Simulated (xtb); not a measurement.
CHO2, charge +1, singlet, geometry from GFN2-xTB, atoms displaced at random by about 0.06 Å a coordinate; GFN2-xTB run with xtb.

A correct input:

Here is a job for xtb.
```
$ xtb mol.xyz --gfn 2 --chrg 1 --uhf 0 --opt --json

# file mol.xyz
4

O      1.19754488    -0.10141629    -0.07890850
C      0.20108480    -0.02501314     0.09281538
O     -0.96223124     0.11370714     0.12612107
H     -1.85580815     0.48641484    -0.23672751
```

It converges to -10.26158 Eh.

Edit:
```diff
-$ xtb mol.xyz --gfn 2 --chrg 1 --uhf 0 --opt --json
+$ xtb mol.xyz --gfn 3 --chrg 1 --uhf 0 --opt --json
```

Task: Predict the outcome of the edited job.

Result: --gfn 3 names no method. The program accepts it and gives the same energy as the correct input, -10.26158 Eh, so here the slip does no harm.

Edit:
```diff
-$ xtb mol.xyz --gfn 2 --chrg 1 --uhf 0 --opt --json
+$ xtb mol.xyz --gfn 2 --chrg 1 --uhf 0 --opt --optimise --json
```

Task: Predict the outcome of the edited job.

Result: An option is misspelt. The program ignores the option; the run is otherwise unchanged.

Edit:
```diff
-$ xtb mol.xyz --gfn 2 --chrg 1 --uhf 0 --opt --json
+$ xtb mol.xyz --gfn 2 --chrg 1 --uhf 0 --opt --alpb ethr --json
```

Task: Predict the outcome of the edited job.

Result: The solvent name is misspelt. The program stops before any SCF cycle: `-1- solv_model_loadInternalParam: solvent: 'ethr' is not parametrized`.
